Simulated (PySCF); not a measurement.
C3H10OSi, singlet, geometry from GFN2-xTB. Base run: CASSCF(4,5)/STO-3G in PySCF.

PySCF was given this input:
```python
from pyscf import gto, scf, mcscf
import numpy

mol = gto.M(
    atom='''
Si   -0.03670740   -0.47590378   -0.22098116
C     1.36831072    0.57070956    0.49054772
C     2.70763333   -0.14569932    0.39540619
O    -1.33675446    0.47346430   -0.01403849
C    -2.65493960    0.19194870   -0.36556387
H    -0.19635598   -1.75194465    0.49189625
H     0.16727157   -0.78860302   -1.64315341
H     1.43470951    1.52252917   -0.03824754
H     1.16676920    0.81268730    1.53497177
H     2.94869818   -0.37033494   -0.64076229
H     2.67901670   -1.08478962    0.94268037
H     3.51026489    0.46429786    0.80733788
H    -3.01430684   -0.69872204    0.15527486
H    -2.74240109    0.02162529   -1.44122765
H    -3.27175360    1.04643959   -0.08506637
''',
    basis='sto-3g',
    verbose=4,
)

mf = scf.RHF(mol)
mf.kernel()
mc = mcscf.CASSCF(mf, 5, 4)
mc.fix_spin_(ss=0.0)
mc.kernel()
occ = numpy.linalg.eigvalsh(mc.fcisolver.make_rdm1(mc.ci, mc.ncas, mc.nelecas))[::-1]
ss = mc.fcisolver.spin_square(mc.ci, mc.ncas, mc.nelecas)[0]
print('natural occupations', occ.round(4), ' <S^2>', round(ss, 4))
```

Variants of this job, named by their change:

```csv
change,ΔE vs base (mEh),natural occupations,<S^2> of the state
base,0.000,1.98 1.98 0.02 0.02 0.00,0.00
solver = newton,18.600,1.99 1.98 0.02 0.00 0.00,0.00
orbitals = fixed (CASCI); correction = SC-NEVPT2,-193.4,2.00 2.00 0.00 0.00 0.00,0.00
start = MP2 natural orbitals,6.305,1.98 1.98 0.02 0.02 0.00,0.00
conv_tol = 1e-5,0.000,1.98 1.98 0.02 0.02 0.00,0.00
"active space = 2 electrons, 3 orbitals",…,…,0.00
correction = SC-NEVPT2,…,1.98 1.98 0.02 0.02 0.00,0.00
orbitals = fixed (CASCI),…,2.00 2.00 0.00 0.00 0.00,0.00
"active space = 6 electrons, 7 orbitals",-13.822,1.98 1.98 1.98 0.02 0.02 0.02 0.00,0.00
"active space = 8 electrons, 9 orbitals",-22.828,1.99 1.98 1.97 1.97 0.03 0.02 0.02 0.02 0.00,0.00
state_average = 2 states,20.301,-,-
```

Q: Complete the blanks.

A: 
- active space = 2 electrons, 3 orbitals, ΔE vs base (mEh): 22.317
- active space = 2 electrons, 3 orbitals, natural occupations: 1.98 0.02 0.00
- correction = SC-NEVPT2, ΔE vs base (mEh): -198.9
- orbitals = fixed (CASCI), ΔE vs base (mEh): 35.236

Active orbitals are taken around the Fermi level unless the row says otherwise; CASSCF can end in different local minima, and two programs can end on different orbitals. State-averaged rows give the lowest state.
